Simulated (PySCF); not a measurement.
The aim was a calculation of H$_{5}$AsSi, triplet, at the geometry of the source list (a higher spin typed on purpose: for a closed-shell molecule this is an excited state) with PBE/def2-SV(P) (PySCF).

The PySCF input:
```python
from pyscf import gto, scf, dft

mol = gto.Mole()
mol.atom = '''
Si   -0.82500000    0.08340000   -0.08740000
As    1.41440000   -0.16390000   -0.65270000
H    -1.64530000   -0.74100000   -0.98860000
H    -1.24900000    1.47660000   -0.27050000
H    -1.17730000   -0.30410000    1.28360000
H     1.84450000    0.88070000    0.33590000
'''
mol.basis = 'def2-sv(p)'
mol.charge = 0
mol.spin = 2
mol.verbose = 3
mol.build()

mf = dft.UKS(mol)
mf.xc = 'pbe'
mf.kernel()
```

What the program printed (banner, timings and long lists left out):

```
Traceback (most recent call last):
  File "input.py", line 16, in <module>
  File "site-packages/pyscf/gto/mole.py", line 2604, in build
  File "site-packages/pyscf/gto/mole.py", line 2392, in nelec
RuntimeError: Electron number 51 and spin 2 are not consistent
Note mol.spin = 2S = Nalpha - Nbeta, not 2S+1
```

### Question
Find the mistake and give the fix.

### Answer
The line of atom 6 (H) was lost. The run stops with an error: `RuntimeError: Electron number 51 and spin 2 are not consistent`. Mend: put the missing hydrogen line back.
```diff
 mol.atom = '''
-Si   -0.82500000    0.08340000   -0.08740000
-As    1.41440000   -0.16390000   -0.65270000
-H    -1.64530000   -0.74100000   -0.98860000
-H    -1.24900000    1.47660000   -0.27050000
-H    -1.17730000   -0.30410000    1.28360000
-H     1.84450000    0.88070000    0.33590000
+    Si   -0.825000    0.083400   -0.087400
+    As    1.414400   -0.163900   -0.652700
+    H    -1.645300   -0.741000   -0.988600
+    H    -1.249000    1.476600   -0.270500
+    H    -1.177300   -0.304100    1.283600
+    H     1.637700   -1.231700    0.379600
+    H     1.844500    0.880700    0.335900
 '''
```
The mended run converges to -2527.27403 Eh.
